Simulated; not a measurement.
One change: `C[SiH2]C(C)F` becomes `C[CH](F)[GaH2]`.

PBE0-D4/def2-TZVP geometries, multiplicity 1. Each molecule was computed in one conformer, which needn't be the lowest.

Scalar relativity is left out up to krypton.

```json
{"property": "HOMO–LUMO gap (B3LYP/def2-TZVPP) / eV", "`C[SiH2]C(C)F`": "8.39"}
{"property": "LUMO energy (PBE/def2-TZVPP) / eV", "`C[SiH2]C(C)F`": "-0.05"}
{"property": "LUMO energy (ωB97M-V/def2-TZVPP) / eV", "`C[SiH2]C(C)F`": "2.22"}
{"property": "size of the dipole moment (PBE/def2-TZVPP) / D", "`C[SiH2]C(C)F`": "1.45"}
{"property": "HOMO energy (ωB97M-V/def2-TZVPP) / eV", "`C[SiH2]C(C)F`": "-10.37"}
{"property": "HOMO–LUMO gap (PBE/def2-TZVPP) / eV", "`C[SiH2]C(C)F`": "6.62"}
```

(1) Give the same properties after the change, and the shifts. (Best estimate.)

## Answers

(1) Computed: 
```
                                      property  `C[CH](F)[GaH2]`  shift
         HOMO–LUMO gap (B3LYP/def2-TZVPP) / eV              5.28  -3.11
             LUMO energy (PBE/def2-TZVPP) / eV             -2.52  -2.47
         LUMO energy (ωB97M-V/def2-TZVPP) / eV              0.01  -2.21
size of the dipole moment (PBE/def2-TZVPP) / D              1.71   0.26
         HOMO energy (ωB97M-V/def2-TZVPP) / eV             -9.69   0.68
           HOMO–LUMO gap (PBE/def2-TZVPP) / eV              3.65  -2.97
```

With PBE0 the HOMO rises by 0.63 eV and the LUMO falls by 2.45 eV, so the gap narrows by about 3.08 eV. PBE moves the HOMO by 0.49 eV and ωB97M-V by 0.68 eV. The zero-point energy changes by -109.0 kJ/mol with -12 modes. Dipoles are sizes alone; their direction can turn.

Positive LUMOs are unbound, so they and the gaps depend on the basis.

B3LYP here is the variant with VWN-RPA as its local correlation; programs differ in this.

Wall times of runs on species here (10 to 14 atoms): PBE0-D4/def2-TZVPP single point (2 runs), 2.5 to 3.5 s each; B97M-V/def2-TZVPP single point (2 runs), 8 to 11 s each; wB97M-V/def2-TZVPP single point (2 runs), 9.5 to 13 s each; PBE0-D4/def2-TZVP relaxation (2 runs), 27 to 51 s each; PBE0-D4/def2-TZVP vibrational analysis (2 runs), 1.9 to 3.3 min each. They ran on 4 threads of Arm Neoverse V1 or Arm Neoverse V2. The hosts were shared with other jobs. The program was a development build.
